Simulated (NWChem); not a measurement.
Molecule: C4H5FO; SMILES C[C@H]1C=C(F)O1

```xyz
11

C     -0.1166     2.0947     0.5091
C      0.0749     0.9528    -0.4480
C      1.1312    -0.0942    -0.1688
C      0.0859    -0.9148    -0.0231
F     -0.1414    -2.1670     0.2390
O     -0.9542    -0.0943    -0.2454
H     -1.0658     2.6153     0.3124
H      0.7033     2.8197     0.3922
H     -0.1142     1.7297     1.5462
H      0.0110     1.2704    -1.5016
H      2.2129    -0.1367    -0.1192
```
Atoms are numbered in this order, from 1.

Structure relaxed at the PBE0/def2-SVP level.

Q: Give the principal values of the shielding tensors (ppm) of C1, C2, C3, C4, F5 from KT2/pcSseg-1, GIAO (NWChem), with their diamagnetic and paramagnetic parts as GIAO splits them.

A: 
```csv
atom,σ11,σ22,σ33,isotropic,diamagnetic,paramagnetic
C1,144.5,156.6,182.2,161.1,249.1,-88.0
C2,72.8,114.1,136.0,107.6,248.0,-140.3
C3,88.5,110.8,135.0,111.4,252.8,-141.4
C4,-36.8,58.4,70.4,30.7,249.9,-219.2
F5,135.3,232.1,313.4,226.9,476.3,-249.4
```
